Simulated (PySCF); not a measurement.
Gas-phase reaction: 2 CF3Br ⇌ Br2 + F + C2F5

Computed with PySCF and rigid-rotor harmonic-oscillator thermochemistry at 1 bar. † marks an energy on the PBE0/def2-TZVP geometry and frequencies; other levels use their own. MP2 freezes the core. 6-31G* has spherical d functions here. Open shells (unrestricted): F (multiplicity 2, electronic degeneracy 6), C2F5 (multiplicity 2); the rest are closed-shell singlets. Spin-orbit splitting is ignored; it lowers the true energy and changes the entropy of F. B3LYP is the form with VWN-RPA correlation. Br: all electrons, no relativistic terms. C2F5: computed as isolated molecules; such fragments, hydroxides, amides, oligomers or adducts are transient or little studied in the gas. MP2 isn't extrapolated to the basis-set limit; its ΔH°(298 K) is 530.0 kJ in def2-SVP and 554.5 kJ in def2-TZVPP. The harmonic model lacks anharmonicity and excited electronic states, which grow with temperature; levels with a mode under 35 cm⁻¹ are left out. Internal rotation in C2F5 is treated as a harmonic vibration of one conformer, which makes the entropy rough.

ΔH° and ΔS° at 298 K: B3LYP/6-31G* 505 kJ, 153 J/K; M06-2X/def2-TZVP† 514 kJ, 151 J/K; MP2/def2-SVP† 530 kJ, 151 J/K; PBE/def2-SVP 551 kJ, 152 J/K; PBE/def2-TZVP† 530 kJ, 151 J/K.

**Question.** With the heat capacities included, give log10 K (1 bar) at 500, 800, 1200, 1600, 1800 K from B3LYP/6-31G*, M06-2X/def2-TZVP†, MP2/def2-SVP†, PBE/def2-SVP, PBE/def2-TZVP†.

**Answer.** 
```tsv
T (K)	B3LYP/6-31G*	M06-2X/def2-TZVP†	MP2/def2-SVP†	PBE/def2-SVP	PBE/def2-TZVP†
500	-44.7	-45.8	-47.4	-49.6	-47.4
800	-24.9	-25.5	-26.6	-27.9	-26.6
1200	-13.8	-14.3	-15.0	-15.9	-15.0
1600	-8.3	-8.7	-9.2	-9.8	-9.2
1800	-6.4	-6.8	-7.3	-7.8	-7.3
```
